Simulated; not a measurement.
`[BH2][SnH2][SiH3]` + `CC(O)[SeH]` → `B[Se]C(C)O` + `[SiH3][SnH3]`  (cleavage of the B–Sn bond)

Calculated with an electronic-structure code (gas phase, PBE0-D4/def2-TZVP geometries, no zero-point term in ΔE). CCSD(T)/CBS is the MP2 limit (def2-TZVPP, def2-QZVPP) plus CCSD(T) − MP2 in def2-TZVPP, frozen cores. Functionals use def2-TZVPP. B3LYP here is the variant with VWN-RPA as its local correlation; programs differ in this. Elements past krypton have def2 core potentials. For Se, Sn outer-core shells are correlated without core-valence functions, which leaves a few kJ/mol of doubt a bond. Scalar relativity is left out up to krypton. One conformer a species, not always the lowest.

| level | ΔE (kcal/mol) | difference from CCSD(T)/CBS |
| --- | --- | --- |
| PBE-D4 | -30.8 | -2.4 |
| r2SCAN-D4 | -31.0 | -2.6 |
| PBE0-D4 | -29.8 | -1.4 |
| B3LYP-D4 | -29.5 | -1.1 |
| ωB97X-V | -28.4 | 0.0 |
| ωB97M-V | -28.9 | -0.5 |
| B2PLYP | -29.5 | -1.1 |
| PBE | -30.7 | -2.3 |
| r2SCAN | -30.9 | -2.5 |
| PBE0 | -29.7 | -1.3 |
| B3LYP | -29.2 | -0.8 |
| HF/def2-TZVPP | -26.3 | 2.1 |
| MP2/def2-TZVPP | -29.7 | -1.3 |
| SCS-MP2/def2-TZVPP | -28.6 | -0.2 |
| CCSD/def2-TZVPP | -27.9 | 0.5 |
| CCSD(T)/def2-TZVPP | -28.9 | -0.5 |
| HF/def2-QZVPP | -26.1 | 2.3 |
| MP2/def2-QZVPP | -29.3 | -0.9 |
| SCS-MP2/def2-QZVPP | -28.3 | 0.1 |
| HF/CBS(def2) | -26.0 | 2.4 |
| MP2/CBS(def2) | -29.2 | -0.8 |
| CCSD/CBS(def2) | -27.4 | 1.0 |
| CCSD(T)/CBS | -28.4 | 0 |

Largest T1 diagnostic among the species: 0.014.

In def2-TZVPP, CCSD(T) changes the Hartree–Fock value by −2.6 kcal/mol (the triples alone add −1.0 kcal/mol) and MP2 changes it by −3.4 kcal/mol. From PBE to PBE0 (25 % exact exchange), in def2-TZVPP and without D4, ΔE moves by +1.0 kcal/mol.

CCSD(T)/CBS has its own doubt, a few kJ/mol and more with outer-core shells, so smaller differences from it don't rank the levels.

Wall times of runs on species here (8 to 12 atoms): PBE-D4/def2-TZVPP single point (4 runs), 1.9 to 3.6 s each on 2 to 4 threads; B3LYP-D4/def2-TZVPP single point (4 runs), 3.3 to 7 s each on 2 to 4 threads; PBE0-D4/def2-TZVP relaxation (4 runs), 20 s to 4 min each on 2 to 4 threads; PBE0-D4/def2-TZVP vibrational analysis (2 runs), 2.1 to 2.3 min each on 2 threads. They ran on Arm Neoverse V1 or Arm Neoverse V2 (where recorded). Some hosts were shared, and the program was a development build.
